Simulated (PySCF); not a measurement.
HF$_{2}$ (SMILES F.[F-]), charge -1, singlet, geometry from GFN2-xTB. Base run: DF-M062X/pcseg-1 (PySCF).

PySCF was given this input:
```python
from pyscf import gto, scf, dft

mol = gto.Mole()
mol.atom = '''
    F    -0.000000   -0.000000   -1.140698
    H     0.000000    0.000000    0.000000
    F     0.000000    0.000000    1.140698
'''
mol.basis = 'pcseg-1'
mol.charge = -1
mol.spin = 0
mol.verbose = 4
mol.build()

mf = dft.RKS(mol)
mf.xc = 'm062x'
mf = mf.density_fit(auxbasis='def2-universal-jkfit')
mf.kernel()
```

Variants of this job, named by their change:

| change | basis functions | E (Eh) | HOMO (eV) | HOMO-LUMO gap (eV) |
|---|---|---|---|---|
| base | 33 | -200.23152 | -3.48 | 15.24 |
| basis = pcseg-0 | 20 | -199.64640 | -2.11 | 16.79 |
| basis = def2-SV(P) | 30 | -200.06946 | -2.83 | 15.90 |
| basis = pc-1 | 33 | (withheld) | (withheld) | (withheld) |
| basis = def2-SVP | 33 | -200.08057 | -2.79 | 16.00 |
| basis = 6-311++G** | (withheld) | (withheld) | (withheld) | (withheld) |
| basis = aug-pcseg-1 | 55 | -200.26834 | -4.78 | 9.36 |
| basis = aug-cc-pVDZ | 55 | -200.32163 | -4.68 | 9.42 |
| basis = 6-311+G(2d,p) | 60 | -200.36539 | -4.70 | 13.78 |
| basis = cc-pVTZ | 74 | (withheld) | (withheld) | (withheld) |
| basis = pc-2 | 74 | -200.38205 | -4.56 | 13.36 |
| basis = def2-TZVPD | 89 | -200.38377 | -4.83 | 10.52 |
| basis = cc-pVQZ | (withheld) | (withheld) | (withheld) | (withheld) |

Question: Complete the blanks.

Answer: 
- basis = pc-1, E (Eh): -200.23253
- basis = pc-1, HOMO (eV): -3.49
- basis = pc-1, HOMO-LUMO gap (eV): 15.36
- basis = 6-311++G**, basis functions: 51
- basis = 6-311++G**, E (Eh): -200.36368
- basis = 6-311++G**, HOMO (eV): -4.71
- basis = 6-311++G**, HOMO-LUMO gap (eV): 9.92
- basis = cc-pVTZ, E (Eh): -200.35796
- basis = cc-pVTZ, HOMO (eV): -3.86
- basis = cc-pVTZ, HOMO-LUMO gap (eV): 14.78
- basis = cc-pVQZ, basis functions: 140
- basis = cc-pVQZ, E (Eh): -200.37952
- basis = cc-pVQZ, HOMO (eV): -4.33
- basis = cc-pVQZ, HOMO-LUMO gap (eV): 13.86

Totals compare only among sets that treat the same electrons; sets with core potentials leave the core out.
